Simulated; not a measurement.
Reactions of CH$_{9}$BOSi$_{2}$ (`CBO[SiH2][SiH3]`).

Program: an electronic-structure code. Geometries: PBE0-D4/def2-TZVP. ΔE: electronic, gas phase. CCSD(T)/CBS is the MP2 limit (def2-TZVPP, def2-QZVPP) plus CCSD(T) − MP2 in def2-TZVPP, frozen cores. This one scheme is used for every species. DFT in def2-TZVPP. Open shells (•) are unrestricted, without spin–orbit coupling. Elements past krypton have def2 core potentials. For Se, Te outer-core shells are correlated without core-valence functions, which leaves a few kJ/mol of doubt a bond. Scalar relativity is left out up to krypton. Each species was taken in one conformer, which may not be the lowest.

| reaction | CCSD(T)/CBS(def2) (kJ/mol) |
| --- | --- |
| `CBO[SiH2][SiH3]` → `CB[O]`• + `[SiH2][SiH3]`• | ? |
| `CBO[SiH2][SiH3]` + `C[Te][SiH2]O` → `CB[Te]C` + `O[SiH2]O[SiH2][SiH3]` | -15 |
| `CBO[SiH2][SiH3]` → `CB(O)[SiH2][SiH3]` | 89 |
| `CBO[SiH2][SiH3]` + `OC=[Se]` → `CBOC=[Se]` + `O[SiH2][SiH3]` | 14 |
| `CBO[SiH2][SiH3]` + `[CH2]1[NH][AlH]1` → `[SiH3][SiH2][N]1[CH2][AlH]1` + `CBO` | 4 |
| `CBO[SiH2][SiH3]` + acetic acid → `CBOC(C)=O` + `O[SiH2][SiH3]` | ? |

Q: Fill in the missing values. (An estimate is asked.)

A: Computed: `CBO[SiH2][SiH3]` → `CB[O]`• + `[SiH2][SiH3]`•: +455.2 kJ/mol; `CBO[SiH2][SiH3]` + acetic acid → `CBOC(C)=O` + `O[SiH2][SiH3]`: +27.6 kJ/mol.

Largest T1 diagnostic: 0.032, for `CB[O]`•, so its coupled-cluster energy is less sure.

Wall-clock times of runs on species here (5 to 14 atoms): PBE0-D4/def2-TZVPP single point (15 runs), 1.1 to 5.5 s each on 2 to 4 threads; CCSD(T)/def2-TZVPP single point (15 runs), 2.4 s to 18 min each on 2 to 4 threads, plus one NVIDIA H100 GPU for one of the runs. They ran on various AMD EPYC, Arm Neoverse and Intel Xeon processors (where recorded). Some hosts and some GPUs were shared, and the program was a development build.
